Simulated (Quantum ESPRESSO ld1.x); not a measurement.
Q: The aim is the protactinium ion Pa3+ in [Rn] 5f2. What will ld1.x (Quantum ESPRESSO 7.5) do with this input?

```
 &input
    zed=91.0,
    iswitch=1,
    rel=1,
    dft='PBE',
    config='[Rn] 5f2',
    tr2=1e-2,
    prefix='ld1',
    max_out_wfc=37,
    file_charge='ld1.rho',
 /
```

A: Inaccurate. The cycle stops early, after 7 iterations, and the energy is off by +1.7 hartree against the sound run.

Output (excerpt):

```
     Program LD1 v.7.5 starts

     --------------------------- All-electron run ----------------------------

     scalar relativistic calculation

     atomic number is 91.00
     dft =PBE   lsd =0 sic =0 latt =0  beta=0.20 tr2=1.0E-02
     Exchange-correlation= PBE
                           (   1   4   3   4   0   0   0)
     mesh =2141 r(mesh) = 100.39782 a.u. xmin = -8.00 dx = 0.00800
     1 Ry =  13.60569312 eV, c = 137.03599908

     n l     nl                  e(Ry)          e(Ha)          e(eV)
     1 0     1S 1( 2.00)     -8311.0439     -4155.5219   -113077.5122
     2 0     2S 1( 2.00)     -1548.7780      -774.3890    -21072.1984
     2 1     2P 1( 6.00)     -1290.8844      -645.4422    -17563.3766
     3 0     3S 1( 2.00)      -390.7394      -195.3697     -5316.2810
     3 1     3P 1( 6.00)      -318.9835      -159.4918     -4339.9919
     4 0     4S 1( 2.00)      -100.0161       -50.0081     -1360.7890
     4 1     4P 1( 6.00)       -76.5773       -38.2886     -1041.8870
     3 2     3D 1(10.00)      -255.9031      -127.9516     -3481.7397
     5 0     5S 1( 2.00)       -23.2573       -11.6286      -316.4312
     5 1     5P 1( 6.00)       -16.0747        -8.0374      -218.7080
     4 2     4D 1(10.00)       -52.6971       -26.3486      -716.9811
     6 0     6S 1( 2.00)        -4.9707        -2.4853       -67.6297
     5 2     5D 1(10.00)        -8.4477        -4.2238      -114.9368
     4 3     4F 1(14.00)       -27.2558       -13.6279      -370.8341
     6 1     6P 1( 6.00)        -3.2387        -1.6194       -44.0653
     5 3     5F 1( 2.00)        -1.7622        -0.8811       -23.9757

     final scf error:  1.3E-03 reached in   7 iterations

     Etot =  -54405.763832 Ry,  -27202.881916 Ha, -740228.126823 eV

     Ekin =   63788.699177 Ry,   31894.349589 Ha,  867889.465724 eV
     Encl = -137414.107577 Ry,  -68707.053788 Ha,-1869614.178457 eV
     Eh   =   20143.804726 Ry,   10071.902363 Ha,  274070.425431 eV
     Exc  =    -924.160159 Ry,    -462.080080 Ha,  -12573.839522 eV
```

Run on one thread of a shared host, so times are rough (Intel(R) Xeon(R) Processor @ 2.60GHz): 0.63 s of CPU time, 0.66 s wall, 7 iterations on 2141 mesh points, peak memory 30 MiB.
